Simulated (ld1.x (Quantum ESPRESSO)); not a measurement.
**revPBE PAW dataset for dysprosium, scalar-relativistic all-electron reference.**

The input file (ld1.x (Quantum ESPRESSO) 7.5):

```
&input
   title='Dy', zed=66., rel=1, dft='REVPBE', iswitch=3,
   config='[Xe] 4f10 5d0 6s1.5 6p0',
   nld=4, rlderiv=3.70, eminld=-2.0, emaxld=5.0, deld=0.02
 /
 &inputp
   pseudotype=3, lpaw=.true., tm=.true., lloc=-1, rcloc=0.80,
   nlcc=.true., new_core_ps=.true.,
   which_augfun='BESSEL', rmatch_augfun=0.50,
   file_pseudopw='Dy.UPF', file_wfcaegen='ae.wfc', file_wfcncgen='nc.wfc', file_beta='beta', file_chi='chi', file_wfcusgen='us.wfc'
 /
8
6S  1  0   1.50   0.00  2.35  3.00  0.0
6S  1  0   0.00   0.05  2.35  3.00  0.0
6P  2  1   0.00   0.00  3.20  3.40  0.0
6P  2  1   0.00   0.40  3.20  3.40  0.0
5D  3  2   0.00   0.00  0.50  0.65  0.0
5D  3  2   0.00   2.05  0.50  0.65  0.0
4F  4  3  10.00   0.00  0.70  0.85  0.0
4F  4  3   0.00  -0.10  0.70  0.85  0.0
 &test
   configts(1)='4f10 5d0 6s1.5 6p0'
 /
```

Command:

```bash
ld1.x < Dy.in > Dy.out
```

The program printed (shortened: banner, matrices, multipoles, cross overlaps and the repeated all-electron block are left out):

```
[... start of the log left out ...]
     s(5S/5S) =  1.000000  <r> =   1.3013  <r2> =    1.9078  r(max) =   1.1593
     s(5P/5P) =  1.000000  <r> =   1.5440  <r2> =    2.7179  r(max) =   1.3302
     s(4D/4D) =  1.000000  <r> =   0.6098  <r2> =    0.4317  r(max) =   0.5341
     s(4F/4F) =  1.000000  <r> =   0.8781  <r2> =    1.0739  r(max) =   0.5408
     s(5D/5D) =  1.000000  <r> =   3.0742  <r2> =   11.7834  r(max) =   2.0347
     s(6S/6S) =  1.000000  <r> =   3.9215  <r2> =   17.4206  r(max) =   3.3968
     s(6P/6P) =  1.000000  <r> =   5.3253  <r2> =   32.2754  r(max) =   4.4720

     ------------------------ End of All-electron run ------------------------

     --------------------- Generating PAW atomic setup --------------------

      Generating local potential from pseudized AE potential:
      Matching radius rcloc =   0.8000

      Local pseudo, rcloc= 0.807 Estimated cut-off energy=    38.03 Ry

      Computing core charge for nlcc:

       r > 0.79 : true rho core
      Core charge pseudized with two Bessel functions
      Integrated core pseudo-charge :  33.37
      Wfc-us  6S rcutus= 3.035  Estimated cut-off energy=    13.19 Ry
      Wfc-us  6S rcutus= 3.035  Estimated cut-off energy=     5.28 Ry
      Wfc-us  6P rcutus= 3.440  Estimated cut-off energy=     5.91 Ry
      Wfc-us  6P rcutus= 3.440  Estimated cut-off energy=     6.69 Ry
      Wfc-us  5D rcutus= 0.644  Estimated cut-off energy=   312.81 Ry
      Wfc-us  5D rcutus= 0.644  Estimated cut-off energy=   324.17 Ry
      l=   2 integral=    0.000004741 r(ikk)     0.858855369

 %%%%%%%%%%%%%%%%%%%%%%%%%%%%%%%%%%%%%%%%%%%%%%%%%%%%%%%%%%%%%%%%%%%%%%%%%%%%%%
     Error in routine compute_chi (1):
     chi too large beyond r_c
 %%%%%%%%%%%%%%%%%%%%%%%%%%%%%%%%%%%%%%%%%%%%%%%%%%%%%%%%%%%%%%%%%%%%%%%%%%%%%%

     stopping ...
```

The run stopped because the function χ = (ε − T − V_loc)φ does not vanish beyond the cutoff radius.

The run took about 0.68 s on one core of a shared server CPU.
